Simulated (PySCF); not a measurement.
# Spectroscopy problems

Theory: NMR shieldings at PBE0/pcSseg-1/GIAO, geometry: GFN2-xTB, in PySCF (no solvent, averaged over atoms made equivalent by symmetry, fast rotation or ring inversion, one conformer, relativity neglected).

δ = σ(ref) − σ, references computed at the same level: $^{1}$H (σ = 31.72 ppm) and $^{13}$C (σ = 186.93 ppm) against TMS. Splittings of carbon signals by F and P are missing where no couplings were computed. Where no couplings were computed, multiplicities follow the n + 1 count of equivalent neighbours, and m marks all less simple cases (inequivalent or close neighbours, rings, F or P nearby). Shifts are as computed. Against solution values, carbons near 30 ppm lie about +3 ppm off and those near 130 ppm about +5 ppm. Of 1211 compounds with measured shifts, 218 miss one by over three times the rms of a fit or turn the order of signals round; such compounds aren't used in these exercises.

(1) C$_{9}$H$_{11}$P. $^{1}$H NMR (400 MHz, computed): δ 7.65 (m, 2H), 7.63 (m, 2H), 7.54 (m, 1H), 4.14 (m, 1H), 4.01 (m, 1H), 2.19 (m, 2H), 2.18 (m, 2H). $^{13}$C{$^{1}$H} NMR (computed): δ 153.6 (C), 134.2 (CH), 132.4 (CH), 132.1 (CH), 52.6 (CH), 27.3 (CH2). Give a structure.

(2) C$_{9}$H$_{11}$P. $^{1}$H NMR (600 MHz, computed): δ 8.94 (m, 1H), 8.12 (m, 1H), 7.11 (m, 1H), 2.91 (m, 3H), 1.80 (m, 1H), 1.15 (m, 2H), 0.77 (m, 2H). $^{13}$C{$^{1}$H} NMR (computed): δ 180.3 (C), 165.1 (CH), 152.3 (C), 140.9 (CH), 128.5 (CH), 27.7 (CH3), 21.4 (CH), 15.3 (CH2). Identify the compound.

Results:

(1) SMILES c1(C2CPC2)ccccc1. 6 carbon signals for 9 carbons: some carbons are equivalent by symmetry or fast rotation. Carbon types of the structure: 1 × C, 6 × CH, 2 × CH2, leaving 1 H on heteroatoms. δC 153.6: substituted aromatic carbon. δC 134.2, 132.4, 132.1: aromatic CH; the aromatic region. δC 52.6: sp3 CH on an aromatic ring; aliphatic region, no heteroatom directly attached. δH 7.65, 7.63, 7.54: hydrogen on an aromatic CH; the ring current deshields protons in the ring plane.

This is the structure that produced the data.

(2) SMILES c1(C2CC2)cc(C)pcc1. 8 carbon signals for 9 carbons: some carbons are equivalent by symmetry or fast rotation. Carbon types of the structure: 2 × C, 4 × CH, 2 × CH2, 1 × CH3, which accounts for all hydrogens. δC 180.3, 152.3: substituted aromatic carbon. δC 165.1, 140.9, 128.5: aromatic CH. δC 27.7: methyl carbon on an aromatic ring; a saturated carbon with 1 carbon neighbour and no heteroatom attached. δH 8.94, 8.12, 7.11: hydrogen on an aromatic CH; aromatic region.

The shifts were computed for this structure.

Time and hardware: of two timed runs behind this (PBE0/pcSseg-1 NMR shielding; inputs of 21 atoms), the shorter needed 80 s of wall time and the longer 2.9 min, on one thread of Arm Neoverse N1 (where recorded). Some hosts were shared with other jobs, which can slow a run.
